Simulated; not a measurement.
A set of 12 reactions (substitution), with CCSD(T)/CBS values in kJ/mol:

```tsv
reaction	ΔE
`COC(=O)CCO` + `N#CO` → `N#COCO` + `COC(C)=O`	25.2
`BC(O)CC` + H–F → `BC(F)CC` + H₂O	11.6
`CC#CCC` + `CB(O)[SeH]` → `COB(C)[SeH]` + `CC#CC`	44.5
`CC(Cl)(Cl)Cl` + H–F → `FC(Cl)(Cl)Cl` + CH₄	60.2
`COB(O)O` + `C[O][GeH]([OH])[Cl]` → `C[O][GeH]([Cl])[O]C` + `OB(O)O`	-0.7
`CO[SiH2]C[SiH3]` + H–F → `CO[SiH2]CF` + SiH₄	125.3
`[OH][AlH][CH2]N[SiH3]` + H–F → `[OH][AlH][CH2]F` + `N[SiH3]`	29.4
`O=C[Se]C(=O)S` + `CCS` → `CCSC=O` + `O=C(S)[SeH]`	-33.7
`CB1C=C1CF` + HBr → `FCBr` + `CB1C=C1`	39.0
`S[SiH2]C[SeH]` + CH₃SH → `CSC[SeH]` + `[SiH3]S`	39.6
`C=C(F)I` + H₂Se → `C=C(F)[SeH]` + HI	-7.4
`BC(O)CC` + `CSS` → `CCSSC` + `BCO`	9.3
```

Isolated molecules relaxed with PBE0-D4/def2-TZVP; ΔE leaves out vibrations. CBS: MP2 limit from def2 TZ/QZ plus the TZ coupled-cluster correction, frozen cores. This one scheme is used for every species. DFT in def2-TZVPP. B3LYP here is the variant with VWN-RPA as its local correlation; programs differ in this. def2 core potentials past Kr. For Br, Ge, I, Se outer-core shells are correlated without core-valence functions, which leaves a few kJ/mol of doubt a bond. Scalar relativity is left out up to krypton. Each species was taken in one conformer, which may not be the lowest. Close contacts that the SMILES don't draw, and that count in the energies: O···B 1.67 Å in `BC(O)CC`; O···B 1.68 Å in `BCO`.

(1) Give the mean, mean absolute and largest difference (level minus CCSD(T)/CBS, kJ/mol) for: PBE-D4, r2SCAN-D4, PBE0-D4, ωB97X-V, ωB97M-V, PBE, r2SCAN, PBE0, B3LYP, SCS-MP2/def2-TZVPP, CCSD(T)/def2-TZVPP, HF/def2-QZVPP, MP2/def2-QZVPP, SCS-MP2/def2-QZVPP. (Best estimate.)

The largest T1 diagnostic in the set is 0.017, for `O=C[Se]C(=O)S` (customary mark 0.02).

CCSD(T)/CBS is a level of theory with its own doubt, and the functionals carry their triple-zeta basis error, so these figures describe this set and don't rank the functionals.

Results:

(1) The program gave:
```
             level   mean  mean absolute  largest
            PBE-D4   -4.7            6.0    -24.8
         r2SCAN-D4   -5.5            5.8    -26.9
           PBE0-D4   -2.6            3.5    -16.1
           ωB97X-V   -6.0            6.6    -20.7
           ωB97M-V   -4.0            4.8    -19.2
               PBE   -6.5            7.8    -30.3
            r2SCAN   -6.1            6.3    -28.3
              PBE0   -4.2            5.1    -20.9
             B3LYP  -10.2           11.0    -30.3
SCS-MP2/def2-TZVPP   -1.5            2.2     -5.8
CCSD(T)/def2-TZVPP   -0.9            2.5     -5.6
     HF/def2-QZVPP  -12.5           15.1    -41.4
    MP2/def2-QZVPP    3.1            4.1     12.0
SCS-MP2/def2-QZVPP   -0.9            1.5     -3.7
```

Wall times of runs on species here (2 to 15 atoms): PBE-D4/def2-TZVPP single point (44 runs), 0.2 to 6.5 s each on 2 to 4 threads, plus one NVIDIA H100 GPU for 3 of the runs; r2SCAN-D4/def2-TZVPP single point (44 runs), 0.45 to 8.5 s each on 2 to 4 threads, plus one NVIDIA H100 GPU for 3 of the runs; B97M-V/def2-TZVPP single point (32 runs), 0.45 to 14 s each on 2 to 4 threads; CCSD(T)/def2-QZVPP single point (11 runs), 0.75 to 49 s each on 2 to 4 threads, plus one NVIDIA H100 GPU for 2 of the runs; PBE0-D4/def2-TZVP relaxation (44 runs), 0.76 s to 1.7 min each on 2 to 4 threads, plus one NVIDIA H100 GPU for 3 of the runs; PBE0-D4/def2-TZVP vibrational analysis (32 runs), 0.8 s to 3.6 min each on 2 to 4 threads. They ran on various AMD EPYC, Arm Neoverse and Intel Xeon processors (where recorded). Some hosts and some GPUs were shared, so the times are rough. The program was a development build.
